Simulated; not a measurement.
Stepwise reaction of `CC[O][Ge]([F])([F])[O]CC` with hydrogen, as a gas-phase model of exchange steps in deposition or etching. ΔE in kJ/mol.

Computed with an electronic-structure code on PBE0-D4/def2-TZVP structures; ΔE is electronic, products minus reactants. CCSD(T)/CBS adds triple-zeta CCSD(T) − MP2 to the extrapolated MP2 energy (def2 sets, frozen cores). This one scheme is used for every species. Functionals use def2-TZVPP. B3LYP here is the variant with VWN-RPA as its local correlation; programs differ in this. For Ge outer-core shells are correlated without core-valence functions, which leaves a few kJ/mol of doubt a bond. Scalar relativity is left out up to krypton. Each species was taken in one conformer, which may not be the lowest.

| step | reaction | PBE-D4 | B3LYP-D4 | ωB97M-V | CCSD(T)/CBS |
| --- | --- | --- | --- | --- | --- |
| 1 | `CC[O][Ge]([F])([F])[O]CC` + H₂ → `CC[O][GeH]([F])[F]` + `CCO` | 17.0 | 22.6 | 21.0 | 25.3 |
| 2 | `CC[O][GeH]([F])[F]` + H₂ → `[F][GeH2][F]` + `CCO` | 21.4 | 25.5 | 24.3 | 28.7 |

By hand: ΔE of the 2 steps together at CCSD(T)/CBS.

(25.3) + (28.7) = 54.0 kJ/mol, or 27.0 kJ/mol a step.

In ΔE the steps differ by no more than 3.4 kJ/mol. All are uphill at CCSD(T)/CBS. PBE-D4 differs from CCSD(T)/CBS by -8.3 to -7.3 kJ/mol a step. Only this route is followed, and other bonds may react first. Isolated molecules leave out the surface, adducts and barriers. Largest T1 diagnostic: 0.012.

Wall times of runs on species here (2 to 19 atoms): PBE-D4/def2-TZVPP single point (5 runs), 0.1 to 17 s each on 2 to 4 threads, plus one NVIDIA H100 GPU for 2 of the runs; PBE0-D4/def2-TZVP vibrational analysis (4 runs), 0.15 s to 2.6 min each on 2 threads, plus one NVIDIA H100 GPU for one of the runs. The processor was AMD EPYC 7R13 (where recorded). Some hosts and some GPUs were shared with other jobs. The program was a development build.
